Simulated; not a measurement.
Input (CCSD(T)/def2-SVPD):

Input:
```yaml
crystal:
  periodic: [false, false, false]
  atoms:
    - {symbol: In, position_ang: [-0.09747901, -0.23825886, -0.32622160]}
    - {symbol: F, position_ang: [-1.69854725, -0.63290548, 0.74879106]}
    - {symbol: F, position_ang: [0.63952364, 1.73916664, 0.09023499]}
    - {symbol: F, position_ang: [1.58974269, 0.19092599, 0.93706931]}
basis:
  gaussian:
    orbitals: def2-SVPD
magnetization: {spin_polarized: true, initial_magnetization: 2}
correlation: {method: ccsd_t, electrons: outside_noble_gas}
output: {forces: true}
```

End of the output:

```
determinant -13256.96200807 eV, -487.1843679051 hartree, with singles and doubles -13274.40592580 eV, -487.8254200577 hartree
determinant -13256.69666736 eV, -487.1746168139 hartree, with singles and doubles -13274.46474912 eV, -487.8275817750 hartree
determinant -13258.56709234 eV, -487.2433536640 hartree, with singles and doubles -13275.95240139 eV, -487.8822519872 hartree
determinant -13258.46061602 eV, -487.2394407315 hartree, with singles and doubles -13276.05890819 eV, -487.8861660401 hartree
determinant -13258.56709234 eV, -487.2433536640 hartree, with singles and doubles -13276.01791901 eV, -487.8846597156 hartree
determinant -13258.46061602 eV, -487.2394407315 hartree, with singles and doubles -13276.07095300 eV, -487.8866086787 hartree
12 core orbitals not correlated, not the lowest: weight in the atoms' cores, before any rotation towards them, 0.960 or more for the frozen orbitals, at most 0.034 for the correlated occupied ones
reference -13258.46061602 eV, -487.2394407315 hartree; 13, 11 occupied and 76, 78 virtual orbitals, 1089 factors
densities: 1.24 GiB planned
second order -17.27676517 eV of doubles, -0.00000000 eV of singles
coupled cluster: 0.84 GiB planned
coupled cluster: 1.20 GiB planned
cycle   1  -16.91582425 eV  change   -8.6e-1 eV  update   1.0e-1
cycle   2  -17.44184054 eV  change   -5.3e-1 eV  update   4.0e-2
cycle   3  -17.61017130 eV  change   -1.7e-1 eV  update   2.3e-2
cycle   4  -17.59822008 eV  change    1.2e-2 eV  update   8.8e-3
cycle   5  -17.59829208 eV  change   -7.2e-5 eV  update   5.1e-3
cycle   6  -17.60507290 eV  change   -6.8e-3 eV  update   3.6e-3
cycle   7  -17.60658627 eV  change   -1.5e-3 eV  update   2.8e-3
cycle   8  -17.60865072 eV  change   -2.1e-3 eV  update   2.0e-3
cycle   9  -17.60983245 eV  change   -1.2e-3 eV  update   1.1e-3
cycle  10  -17.61021244 eV  change   -3.8e-4 eV  update   4.8e-4
cycle  11  -17.61042462 eV  change   -2.1e-4 eV  update   2.1e-4
cycle  12  -17.61039348 eV  change    3.1e-5 eV  update   1.1e-4
cycle  13  -17.61040922 eV  change   -1.6e-5 eV  update   6.8e-5
cycle  14  -17.61033982 eV  change    6.9e-5 eV  update   5.0e-5
cycle  15  -17.61031176 eV  change    2.8e-5 eV  update   3.9e-5
cycle  16  -17.61031047 eV  change    1.3e-6 eV  update   3.1e-5
cycle  17  -17.61033643 eV  change   -2.6e-5 eV  update   2.1e-5
cycle  18  -17.61034717 eV  change   -1.1e-5 eV  update   1.3e-5
cycle  19  -17.61034190 eV  change    5.3e-6 eV  update   7.3e-6
cycle  20  -17.61033691 eV  change    5.0e-6 eV  update   4.4e-6
cycle  21  -17.61033429 eV  change    2.6e-6 eV  update   3.1e-6
cycle  22  -17.61033260 eV  change    1.7e-6 eV  update   2.0e-6
cycle  23  -17.61033257 eV  change    3.4e-8 eV  update   1.2e-6
perturbative correction -0.45479621 eV, -0.0167134526 hartree
WARN: these amplitudes may be one of several solutions (largest doubles amplitude 0.04, level shift 4.20 eV)
the calculation of the forces begins
densities: 1.65 GiB planned
Total energy: -13276.52574481 eV, -487.9033219693 hartree
Atom 0 at    -0.097479    -0.238259    -0.326222 Å, force     0.125627    -0.167791    -0.447734 eV/Å
Atom 1 at    -1.698547    -0.632905     0.748791 Å, force    -0.340425    -0.067337     0.258875 eV/Å
Atom 2 at     0.639524     1.739167     0.090235 Å, force     0.183779    -0.006887     0.162500 eV/Å
Atom 3 at     1.589743     0.190926     0.937069 Å, force     0.031019     0.242016     0.026360 eV/Å
Dipole moment:     0.156226    -0.272915    -0.674260 e Å
```
